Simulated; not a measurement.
The numbers below are computed, except where a source is named.
Isoelectronic series with 13 electrons, each ion in its NIST ground configuration. Code: a radial shooting solver on a logarithmic mesh with Libxc functionals. Model: Dirac Kohn-Sham, PBE, spin-unpolarised, spherical densities, point nucleus; open shells are shared between the two j in proportion to 2j + 1. Total energies (hartree) and mean radii <r> (bohr):

ion    configuration  E (hartree)   3p3/2   3p1/2   3s1/2    2p3/2
Al      [Ne] 3s2 3p1   -242.68491   3.451   3.442   2.543   0.6042
Ar5+    [Ne] 3s2 3p1   -521.19872   1.284   1.280   1.219   0.3746
V10+    [Ne] 3s2 3p1   -910.45545  0.8316  0.8271  0.8245   0.2719
Ni15+   [Ne] 3s2 3p1  -1411.73231  0.6189  0.6139  0.6250   0.2133
As20+   [Ne] 3s2 3p1  -2026.92682  0.4936  0.4881  0.5030   0.1755
Sr25+   [Ne] 3s2 3p1  -2758.46669  0.4105  0.4045  0.4203   0.1490
Tc30+   [Ne] 3s2 3p1  -3609.34467  0.3513  0.3446  0.3602   0.1293
Cd35+   [Ne] 3s2 3p1  -4583.18595  0.3068  0.2995  0.3145   0.1142
I40+    [Ne] 3s2 3p1  -5684.34123  0.2722  0.2642  0.2785   0.1022
Ce45+   [Ne] 3s2 3p1   -6918.0093  0.2444  0.2356  0.2492  0.09237
Eu50+   [Ne] 3s2 3p1   -8290.3977  0.2216  0.2121  0.2249  0.08422
Er55+   [Ne] 3s2 3p1   -9808.9356  0.2025  0.1922  0.2044  0.07734
Ta60+   [Ne] 3s2 3p1  -11482.5581  0.1863  0.1752  0.1867  0.07145
Pt65+   [Ne] 3s2 3p1  -13322.0933  0.1724  0.1604  0.1713  0.06634
Bi70+   [Ne] 3s2 3p1  -15340.8012  0.1602  0.1473  0.1577  0.06187
Ra75+   [Ne] 3s2 3p1  -17555.1408  0.1495  0.1357  0.1455  0.05791
Np80+   [Ne] 3s2 3p1  -19985.8988  0.1401  0.1251  0.1346  0.05439
Cf85+   [Ne] 3s2 3p1  -22659.9096  0.1316  0.1155  0.1245  0.05123
Lr90+   [Ne] 3s2 3p1  -25612.7995  0.1240  0.1067  0.1153  0.04838

Timing: 19 timed runs behind this took 0.08 to 0.09 s of wall time each (median 0.08 s), on one thread (processor not recorded).
